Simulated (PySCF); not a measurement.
B(H)2(Cl)(OH2) (BClH₄O), SMILES BCl.O (of its parts, which are bonded in the computed structure), neutral, multiplicity 1.

The structure is a stationary point at B3LYP-D3(BJ)/def2-TZVP.

Method: HF/def2-TZVPD (PySCF).

Computed frontier levels, gap, dipole moment and polarisability:
The highest occupied level is -11.02 eV, the lowest empty level comes out as 0.84 eV and the orbital gap is 11.86 eV. The dipole moment is 4.42 D and the quadrupole, principal values (traceless, Buckingham form, about the centre of nuclear charge) is -7.48, 0.74, 6.74 D·Å. The mean static polarisability comes out as 37.0 bohr³ (5.48 Å³) and the polarisability, principal values is 34.4, 35.5, 41.1 bohr³.
